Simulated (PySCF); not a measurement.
**Electron correlation in In (indium, neutral)**

[Kr] 4d10 5s1 5p1 6s1, high-spin 4P determinant (an excited configuration). All numbers are calculated (PySCF 2.14, the spin-free X2C one-electron Hamiltonian (Gaussian nucleus), in aug-cc-pVTZ-DK3 (8s7p5d2f, 68 functions)). Frozen: [Kr] 4d10; 3 electrons correlated.

| level | correlation energy (mhartree) |
| --- | --- |
| CCSD | -9.61 |
| (T) | -0.10 |
| CCSD(T) | -9.71 |

Diagnostics: T1 = 0.013, D1 = 0.0304, largest double amplitude 0.041.

The outer electron is Rydberg-like, and this basis confines it to a smaller radius and binds it less than a complete one would.

Cost of the coupled-cluster step: of the order of 2.7 core-seconds, for 3 correlated electrons.
